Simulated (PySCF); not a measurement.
Nuclear quadrupole coupling in Ru(C5H4Me)(CO)2F

Species: Ru(C5H4Me)(CO)2F, C₈H₇FO₂Ru (singlet state).
Structure used (PBE0-D3(BJ)/def2-SVP), in Å, numbered top down from 1:
```
atom  x, y, z in Å
Ru1   -0.1225    0.4259   -0.9066
C2     0.1006   -0.8209    1.0072
C3    -0.0141   -2.3008    0.9278
C4     1.2852   -0.0625    0.7778
C5     0.9358    1.3337    0.7884
C6    -0.4632    1.4304    1.0149
C7    -0.9841    0.0953    1.1434
H8    -0.2331   -2.5537   -0.1268
H9    -0.8319   -2.6732    1.5592
H10    0.9236   -2.7907    1.2220
H11    2.2822   -0.4779    0.6405
H12    1.6277    2.1682    0.6837
H13   -1.0337    2.3526    1.1161
H14   -2.0210   -0.1746    1.3358
C15    1.0691    1.0077   -2.2157
O16    1.8329    1.3962   -2.9747
C17   -1.5572    1.2167   -1.7939
O18   -2.4485    1.7386   -2.2874
F19   -0.4105   -1.3175   -1.8270
```

Field gradients from the PBE0/pcSseg-1 (def2-TZVP on Ru) density (PySCF, non-relativistic but for the core potentials past Kr), principal values in atomic units, ordered |Vxx| ≤ |Vyy| ≤ |Vzz|:

```csv
atom,Vxx,Vyy,Vzz
O16,-0.0325,-0.1426,0.1751
O18,-0.0331,-0.1414,0.1746
```

Problem. Find the asymmetry η = (Vxx − Vyy)/Vzz and the couplings χ = eQV/h (234.96 MHz × Q in barn × V in au), with Q(17O) = −0.0256 b.

Solution. 
| atom | environment | nucleus | η | χzz (MHz) | χxx (MHz) | χyy (MHz) |
| --- | --- | --- | --- | --- | --- | --- |
| O16 | oxygen bonded to C | 17O | 0.63 | -1.053 | 0.195 | 0.858 |
| O18 | oxygen bonded to C | 17O | 0.62 | -1.050 | 0.199 | 0.851 |

Problem. What is Vzz at O18 in SI units (1 au = 9.71736 × 10²¹ V/m²)?

Solution. 0.1746 au = 1.696 × 10²¹ V/m².

Problem. And the gradient at the other heavy atoms, for which no coupling is worked out here?

Solution. 
```tsv
atom	environment	Vzz (au)	η
C2	carbon bonded to 3 C and Ru	0.425	0.15
C3	carbon bonded to C and 3 H	0.135	0.59
C4	carbon bonded to 2 C, Ru and H	0.223	0.25
C5	carbon bonded to 2 C, Ru and H	0.313	0.19
C6	carbon bonded to 2 C, Ru and H	0.316	0.19
C7	carbon bonded to 2 C, Ru and H	0.220	0.26
C15	carbon bonded to O and Ru	-0.720	0.10
C17	carbon bonded to O and Ru	-0.720	0.10
F19	fluorine bonded to Ru	2.154	0.11
```

Were the hydrogens deuterons (Q(2H) = 0.00286 b), χzz would run from 176 kHz (H8) to 210 kHz (H14 and H11).

Geometry: PBE0-D3(BJ)/def2-SVP; no solvent, vibrations or thermal averaging. Atoms past krypton carry effective core potentials; spin–orbit coupling is left out. With so small a basis the couplings can be 20 % off.

Time and hardware: the PBE0/pcSseg-1 Ru:def2-TZVP NMR shielding run behind this (19 atoms in its input) needed 4.7 min on one thread of Intel Xeon at 2.5 GHz, with a peak memory of 1.5 GiB. The host was shared with other jobs, which can slow a run.
